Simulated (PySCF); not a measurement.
Computed spin Hamiltonian

Compound: C₅H₆F₃O₂ (doublet state).
Z-matrix (Å and degrees, GFN2-xTB geometry), rows numbered from 1:
```
C 
C   1  1.5300
C   2  1.5167  1  110.62
O   3  1.2021  2  124.60  1   119.00
O   3  1.3293  2  112.10  1   -60.86
C   2  1.5328  1  111.14  3   121.65
F   6  1.4039  2  107.85  1    65.95
C   6  1.4807  2  111.65  1  -171.63
F   8  1.3355  6  119.38  2   -49.03
F   8  1.3311  6  119.63  2   169.52
H   1  1.0860  2  110.00  3    60.24
H   1  1.0867  2  109.58  3  -179.89
H   1  1.0878  2  110.41  3   -60.07
H   2  1.0954  1  109.08  3  -118.64
H   5  0.9711  3  110.74  2   179.81
H   6  1.0964  2  111.90  1   -49.65
```

The hyperfine couplings belong to this conformer and change with its torsions.

Identity: `C[C@@H](C(=O)O)[C@@H](F)[C](F)F` [radical].

Method: PySCF, UKS B3LYP, pcH-1 on C F H O, non-relativistic, mean-field spin-orbit, GIAO. The structure is a single GFN2-xTB conformer in the gas phase; no vibrational or solvent corrections. The geometry wasn't refined by DFT: couplings that depend on bond lengths, twists or pyramidal angles can differ widely from those at the functional's own minimum. Stability of the SCF solution: not tested.

| Property | Result |
| --- | --- |
| g1, g2, g3 | 2.00176, 2.00448, 2.00468 |
| g_iso | 2.00364 |
| Form of g | close to axial: the two nearest values differ by 7 % of g3 − g1 |
| ⟨S²⟩ | 0.7531 (exact 0.7500) |
| Total energy | -644.10608 Eh |

Hyperfine couplings atom by atom, in G; T1 to T3 are the principal values of the dipolar part (MHz turned into gauss with g_iso; 10 G = 1 mT):

```
atom  isotope  a_iso     T1     T2     T3  Mulliken spin population
  C1      13C   -0.5   -0.1   -0.1    0.2                      0.00
  C2      13C   -0.6   -0.4   -0.3    0.7                      0.00
  C3      13C   -0.6   -0.6   -0.1    0.7                      0.00
  O4      17O   -9.6   -3.9    1.9    2.1                      0.02
  O5      17O    0.0   -0.3    0.1    0.2                      0.00
  C6      13C   17.0   -1.3   -0.9    2.3                     -0.01
  F7      19F   98.3  -40.5  -36.9   77.4                      0.04
  C8      13C  114.8  -30.4  -30.3   60.7                      0.83
  F9      19F   67.0  -81.3  -70.4  151.7                      0.05
 F10      19F   70.0  -85.5  -74.5  159.9                      0.06
 H11       1H    0.1   -0.3   -0.2    0.5                      0.00
 H12       1H    0.1   -0.4   -0.3    0.7                      0.00
 H13       1H    0.0   -0.4   -0.3    0.7                      0.00
 H14       1H    0.4   -1.1   -0.9    2.0                      0.00
 H15       1H    0.0   -0.4   -0.3    0.7                      0.00
 H16       1H    1.1   -2.8   -1.4    4.2                      0.00
```

The largest Mulliken spin population is on C8 (+0.83). The angles at C8 add up to 349.5°, so it is slightly pyramidal.

Axes: g2 points within 11° of the C8–F10 bond.

Under fast tumbling the dipolar parts average out, and these isotropic splittings remain: 1 × 19F (F7, I = 1/2, 2 lines) with 9.83 mT, 2 × 19F (F9/F10, I = 1/2, 3 lines) with 6.85 mT, 1 × 1H (H16, I = 1/2, 2 lines) with 0.11 mT and 1 × 1H (H14, I = 1/2, 2 lines) with 0.04 mT.

Class means assume fast exchange of nuclei equivalent by connectivity; if that motion is slow, each nucleus keeps its own coupling.

The 17O coupling of O4 (-26.8 MHz) shows only in satellite lines or after enrichment, since that isotope makes up about 0.038 % of natural oxygen.

The 13C coupling of C8 (321.9 MHz) shows only in satellite lines or after enrichment, since that isotope makes up about 1.07 % of natural carbon.

β density exceeds α density at some nuclei, such as C2 (-0.0015), C3 (-0.0014) and C1 (-0.0011), spin density in bohr⁻³. In a single determinant that takes different orbitals for the two spins, that is spin polarisation.

The run took 1.7 min of wall time (with the writing of density and orbital grids) on one thread of an Arm Neoverse V1, no GPU, shared host with 32 logical CPUs at a one-minute load of 14, and the process peaked at 1.1 GiB of memory.
